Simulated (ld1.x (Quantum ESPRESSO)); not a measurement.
Wu–Cohen ultrasoft dataset for Po (Z = 84), scalar-relativistic all-electron reference.

The input file (ld1.x (Quantum ESPRESSO) 7.5):

```
&input
   title='Po', zed=84., rel=1, dft='WC', iswitch=3,
   config='[Xe] 4f14 5d10 6s2 6p3',
   nld=2, rlderiv=2.75, eminld=-4.0, emaxld=5.0, deld=0.02
 /
 &inputp
   pseudotype=3, tm=.true., lloc=-1, rcloc=1.90,
   nlcc=.true., new_core_ps=.true., rcore=0.80,
   file_pseudopw='Po.UPF', file_wfcaegen='ae.wfc', file_wfcncgen='nc.wfc', file_beta='beta', file_chi='chi', file_wfcusgen='us.wfc'
 /
4
6S  1  0   2.00   0.00  1.25  1.65  0.0
6S  1  0   0.00  -1.00  1.25  1.65  0.0
6P  2  1   3.00   0.00  2.40  2.55  0.0
6P  2  1   0.00  -0.05  2.40  2.55  0.0
 &test
   configts(1)='6s2 6p3'
 /
```

Command:

```bash
ld1.x < Po.in > Po.out
```

Output (shortened: banner, matrices, multipoles, cross overlaps and the repeated all-electron block are left out):

```
[... start of the log left out ...]
       Zero norm: self consistency problem; state:  1 (l=  0, j=0.0)
       Zero norm: self consistency problem; state:  1 (l=  0, j=0.0)
       Zero norm: self consistency problem; state:  1 (l=  0, j=0.0)
       Zero norm: self consistency problem; state:  1 (l=  0, j=0.0)
       Zero norm: self consistency problem; state:  1 (l=  0, j=0.0)
       Zero norm: self consistency problem; state:  1 (l=  0, j=0.0)
       Zero norm: self consistency problem; state:  1 (l=  0, j=0.0)
       Zero norm: self consistency problem; state:  1 (l=  0, j=0.0)
       Zero norm: self consistency problem; state:  1 (l=  0, j=0.0)
       Zero norm: self consistency problem; state:  1 (l=  0, j=0.0)
       Zero norm: self consistency problem; state:  1 (l=  0, j=0.0)
       Zero norm: self consistency problem; state:  1 (l=  0, j=0.0)
       Zero norm: self consistency problem; state:  1 (l=  0, j=0.0)
       Zero norm: self consistency problem; state:  1 (l=  0, j=0.0)
       Zero norm: self consistency problem; state:  1 (l=  0, j=0.0)
       Zero norm: self consistency problem; state:  1 (l=  0, j=0.0)
       Zero norm: self consistency problem; state:  1 (l=  0, j=0.0)
       Zero norm: self consistency problem; state:  1 (l=  0, j=0.0)
       Zero norm: self consistency problem; state:  1 (l=  0, j=0.0)
       Zero norm: self consistency problem; state:  1 (l=  0, j=0.0)
       Zero norm: self consistency problem; state:  1 (l=  0, j=0.0)
       Zero norm: self consistency problem; state:  1 (l=  0, j=0.0)
       Zero norm: self consistency problem; state:  1 (l=  0, j=0.0)
       Zero norm: self consistency problem; state:  1 (l=  0, j=0.0)
       Zero norm: self consistency problem; state:  1 (l=  0, j=0.0)
       Zero norm: self consistency problem; state:  1 (l=  0, j=0.0)
       Zero norm: self consistency problem; state:  1 (l=  0, j=0.0)
       Zero norm: self consistency problem; state:  1 (l=  0, j=0.0)
       Zero norm: self consistency problem; state:  1 (l=  0, j=0.0)

 %%%%%%%%%%%%%%%%%%%%%%%%%%%%%%%%%%%%%%%%%%%%%%%%%%%%%%%%%%%%%%%%%%%%%%%%%%%%%%
     Error in routine run_pseudo (1):
     Errors in PS-KS equation
 %%%%%%%%%%%%%%%%%%%%%%%%%%%%%%%%%%%%%%%%%%%%%%%%%%%%%%%%%%%%%%%%%%%%%%%%%%%%%%

     stopping ...
```

The run stopped because the pseudo-atom solver did not find the valence states with the expected number of nodes, which is the usual sign of a ghost state.

The run took about 1 s on one core of a shared server CPU.
